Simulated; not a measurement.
The gradient vanishes at this geometry of C2H10Ge2 (drawn as [CH3][GeH2][CH2][GeH3]) (point group C1).

```xyz
14

C     -0.1772    -1.0858     2.1302
Ge     0.8128    -0.0191     0.8021
C      0.1369    -0.3793    -1.0264
Ge    -0.5869     1.2112    -1.9350
H      0.1899    -0.8737     3.1427
H     -0.0503    -2.1574     1.9274
H     -1.2473    -0.8431     2.0878
H      2.3271    -0.3592     0.8711
H      0.6541     1.4920     1.1349
H     -0.6548    -1.1400    -0.9674
H      0.9491    -0.7950    -1.6381
H      0.5158     2.2904    -2.0724
H     -1.7552     1.8032    -1.1065
H     -1.1140     0.8557    -3.3504
```
Charge 0, spin multiplicity 1.

Problem. Is this stationary point a minimum or a saddle point for PBE/def2-TZVP, restricted? Give the evidence from the Hessian.

Solution. First-order saddle, 40i cm⁻¹. Harmonic wavenumbers (cm⁻¹): 40i, 106, 111, 138, 168, 401 (the lowest ones). The lowest imaginary mode moves mainly H7, H10, H6, H11, H5. Stepping along it and relaxing lowers the energy by 0.76 kcal/mol: the bonds are kept (that point against this one: another conformation, C–Ge–C–Ge torsions 180° against 119°), and the point group is then Cs (minimum).
